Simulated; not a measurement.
The numbers below are computed, except where a source is named.
Spin polarisation of the 5p2 shell in neutral tin. Start: [Kr] 4d10 5s2 5p(up 1, down 1); electrons of 5p are moved from spin down to spin up, other shells keep equal spins. Code: a radial shooting solver on a logarithmic mesh with Libxc functionals. Model: non-relativistic Kohn-Sham, PBE, spin-polarised, spherical densities, point nucleus. Estimate the energy gained and the exchange splitting at a moment of 2 Bohr magnetons.

Answer. At moment 2 the spin-polarisation energy is -0.634 eV and the 5p exchange splitting 1.284 eV, that is 0.642 eV per Bohr magneton; E = -I m^2/4 would give I = 0.634 eV.

Of two timed runs behind this, the shorter needed 0.23 s of wall time and the longer 0.24 s, on one thread (processor not recorded).
